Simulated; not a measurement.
input.yaml

```yaml
crystal:
  periodic: [false, false, false]
  atoms:
    - { symbol: Ta, position_ang: [-0.074756, -0.022119, -0.017694] }
    - { symbol: Cl, position_ang: [2.346209, 0.167257, -0.034849] }
    - { symbol: F, position_ang: [-0.019343, -0.0989, 1.885856] }
    - { symbol: F, position_ang: [-0.098595, -0.027089, -1.907197] }
    - { symbol: O, position_ang: [-1.076291, 1.574219, 0.046771] }
    - { symbol: H, position_ang: [-1.391823, 2.030893, 0.85157] }
    - { symbol: F, position_ang: [-1.022461, -1.639674, -0.005799] }
    - { symbol: O, position_ang: [5.130128, -0.004696, 0.035124] }
    - { symbol: H, position_ang: [5.023132, -0.953392, 0.292117] }
magnetization:
  spin_polarized: true
  initial_magnetization: 1
basis:
  gaussian: { orbitals: def2-SVP }
hamiltonian:
  xc: pbe
relax:
  f_tol: 0.03
  max_steps: 50
```

Run as:

```bash
$ dft run input.yaml --threads 4 --pin off --max-ram 5120MiB --backend cpu --events-out ev --progress --plain --runs-dir out
```

Hardware: 4 threads of Arm Neoverse V1, on a shared host.

**Question.** Roughly how long does this run take, and how much memory?

**Answer.** 3.7 min, with a peak of 0.35 GiB, for 39 ionic steps.
